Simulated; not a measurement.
The numbers below are computed, except where a source is named.
Spin polarisation of the 5f4 shell in Np. Start: [Rn] 5f(up 2, down 2) 6d(up 0.5, down 0.5) 7s2; electrons of 5f are moved from spin down to spin up, other shells keep equal spins. Code: a radial shooting solver on a logarithmic mesh with Libxc functionals. Model: scalar-relativistic Kohn-Sham, PBE, spin-polarised, spherical densities, point nucleus. Estimate the energy gained and the exchange splitting at a moment of 4 Bohr magnetons.

Answer. At moment 4 the spin-polarisation energy is -2.170 eV and the 5f exchange splitting 2.167 eV, that is 0.542 eV per Bohr magneton; E = -I m^2/4 would give I = 0.543 eV.

Of two timed runs behind this, the shorter needed 0.51 s of wall time and the longer 0.62 s, on one thread (processor not recorded).
